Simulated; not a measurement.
`CNBC=S` + `F[SiH3]` → `F[SiH2]C=S` + `BNC`  (formal exchange of groups at a C–B bond)

Program: an electronic-structure code. Geometries: PBE0-D4/def2-TZVP. ΔE: electronic, gas phase. CCSD(T)/CBS adds triple-zeta CCSD(T) − MP2 to the extrapolated MP2 energy (def2 sets, frozen cores). This one scheme is used for every species. DFT in def2-TZVPP. One conformer a species, not always the lowest.

`CNBC=S`:

Cartesian coordinates in Å:
```
C -0.503 -1.149 0.821
N -0.806 -0.364 -0.355
B -0.080 0.669 -0.919
C 1.268 1.212 -0.341
S 1.390 1.989 1.073
H 0.451 -0.833 1.238
H -1.267 -1.017 1.591
H -0.441 -2.214 0.577
H -1.672 -0.622 -0.801
H -0.506 1.182 -1.917
H 2.165 1.147 -0.968
```

`F[SiH3]`:

Z-matrix (Å, degrees):
```
Si
F 1 1.600
H 1 1.482 2 108.3
H 1 1.482 2 108.3 3 -120.0
H 1 1.482 2 108.3 3 120.0
```

`F[SiH2]C=S`:

Z-matrix (Å, degrees):
```
Si
C 1 1.872
F 1 1.601 2 110.5
H 1 1.479 2 108.9 3 118.9
H 1 1.479 2 108.9 3 -118.9
S 2 1.611 1 115.8 3 -179.8
H 2 1.093 1 123.7 3 0.2
```

`BNC`:

Z-matrix (Å, degrees):
```
C
N 1 1.444
H 1 1.090 2 109.0
H 1 1.094 2 111.6 3 119.5
H 1 1.094 2 111.6 3 -119.5
B 2 1.383 1 126.9 3 0.1
H 2 1.008 1 113.9 3 -179.9
H 6 1.197 2 118.8 1 180.0
H 6 1.199 2 118.9 1 -0.0
```

```json
{"level": "PBE0-D4", "ΔE (kJ/mol)": "11.2", "difference from CCSD(T)/CBS": "2.3"}
{"level": "ωB97X-V", "ΔE (kJ/mol)": "10.0", "difference from CCSD(T)/CBS": "1.1"}
{"level": "PBE", "ΔE (kJ/mol)": "8.5", "difference from CCSD(T)/CBS": "-0.4"}
{"level": "PBE0", "ΔE (kJ/mol)": "9.4", "difference from CCSD(T)/CBS": "0.5"}
{"level": "HF/def2-TZVPP", "ΔE (kJ/mol)": "11.3", "difference from CCSD(T)/CBS": "2.4"}
{"level": "CCSD/def2-TZVPP", "ΔE (kJ/mol)": "9.5", "difference from CCSD(T)/CBS": "0.6"}
{"level": "SCS-MP2/def2-QZVPP", "ΔE (kJ/mol)": "8.7", "difference from CCSD(T)/CBS": "-0.2"}
{"level": "HF/CBS(def2)", "ΔE (kJ/mol)": "11.3", "difference from CCSD(T)/CBS": "2.4"}
{"level": "MP2/CBS(def2)", "ΔE (kJ/mol)": "8.8", "difference from CCSD(T)/CBS": "-0.1"}
{"level": "CCSD/CBS(def2)", "ΔE (kJ/mol)": "8.9", "difference from CCSD(T)/CBS": "0.0"}
{"level": "CCSD(T)/CBS", "ΔE (kJ/mol)": "8.9", "difference from CCSD(T)/CBS": "0"}
```

Largest T1 diagnostic among the species: 0.016.

CCSD(T)/CBS has its own doubt, a few kJ/mol and more with outer-core shells, so smaller differences from it don't rank the levels.

Wall times of runs on species here (5 to 11 atoms): PBE0-D4/def2-TZVPP single point (4 runs), 0.55 to 2.7 s each on 2 to 4 threads; wB97X-V/def2-TZVPP single point (4 runs), 2 to 8 s each on 2 to 4 threads; CCSD(T)/def2-QZVPP single point, 13 s on 2 threads; MP2/def2-QZVPP single point (3 runs), 4.6 to 25 s each on 2 to 4 threads; PBE0-D4/def2-TZVP vibrational analysis (3 runs), 7.5 to 83 s each on 2 to 4 threads; CCSD(T)/def2-TZVPP single point (4 runs), 1.4 s to 2 min each on 2 to 4 threads. They ran on Arm Neoverse V1 or Arm Neoverse V2 (where recorded). Some hosts were shared, so the times are rough. The program was a development build.
